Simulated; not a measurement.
Program: an electronic-structure code. Geometries: PBE0-D4/def2-TZVP. ΔE: electronic, gas phase. CBS: MP2 limit from def2 TZ/QZ plus the TZ coupled-cluster correction, frozen cores. For Ge outer-core shells are correlated without core-valence functions, which leaves a few kJ/mol of doubt a bond. Scalar relativity is left out up to krypton. Each species was taken in one conformer, which may not be the lowest.

Reaction (redistribution): `[BH2][GeH]([CH3])[OH]` + `OBC(F)Cl` → `BC(Cl)BO` + `[CH3][GeH]([OH])[F]`

```
             level  ΔE (eV)
CCSD(T)/def2-TZVPP    -2.16
     MP2/CBS(def2)    -2.34
```

Task: What does CCSD(T)/CBS give? (Estimate.)

Result: Computed: -2.19 eV. The listed levels differ from it by 0.03, -0.15 eV.

Largest T1 diagnostic among the species: 0.013.

From PBE to PBE0 (25 % exact exchange), in def2-TZVPP and without D4, ΔE moves by −0.06 eV.

CCSD(T)/CBS has its own doubt, a few kJ/mol and more with outer-core shells, so smaller differences from it don't rank the levels.

Wall times of runs on species here (8 to 11 atoms): PBE0-D4/def2-TZVPP single point (4 runs), 1.8 to 3.6 s each; CCSD(T)/def2-TZVPP single point (4 runs), 56 s to 2.1 min each. They ran on 2 to 4 threads of various Arm Neoverse and Intel Xeon processors. The hosts were shared, and the program was a development build.
